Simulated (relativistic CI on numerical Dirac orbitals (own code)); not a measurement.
# Slater and spin-orbit integrals, Bh14+

Method of calculation: Dirac-Coulomb-Breit CI, separate exchange-only KLI orbitals for each configuration, a model potential for QED, unscaled Slater integrals (own radial code, finite nucleus).

Slater integrals F^k, G^k are unscaled and averaged over j, outside the closed core [Xe] 4f14 5d10 6p6; ζ comes from projecting the Hamiltonian with its Breit term on Σ l·s of the shell.

- 5f⁷6s²: F^2(5f,5f) = 139230, F^4(5f,5f) = 93778, F^6(5f,5f) = 70089, ζ(5f) = 11279 cm⁻¹; <r>(5f) = 0.7332, <r^2>(5f) = 0.6159 (bohr units).
- 5f⁹: F^2(5f,5f) = 137750, F^4(5f,5f) = 92693, F^6(5f,5f) = 69232, ζ(5f) = 10966 cm⁻¹; <r>(5f) = 0.7409, <r^2>(5f) = 0.6294 (bohr units).
- 5f⁸6s: F^2(5f,5f) = 138490, F^4(5f,5f) = 93237, F^6(5f,5f) = 69662, ζ(5f) = 11122, G^3(5f,6s) = 57465 cm⁻¹; <r>(5f) = 0.737, <r^2>(5f) = 0.6226, <r>(6s) = 0.9635, <r^2>(6s) = 1.029 (bohr units).

Averages of the first 6 configurations, taken without configuration mixing, which lowers the lowest level and can move excited configurations by several eV; other configurations of the list can lie among them:

```
Configuration  Parity  States  Average energy above the lowest level (eV)
       5f⁷6s²     odd    3432                                        21.2
          5f⁹     odd    2002                                       120.6
        5f⁸6s    even    6006                                        69.8
     5f⁶6s²7s    even    6006                                       147.5
    5f⁵6s²7s²     odd    2002                                       282.7
       5f⁷7s²     odd    3432                                       372.2
```

Run time: the run behind this took 0.94 s on one thread (processor not recorded).
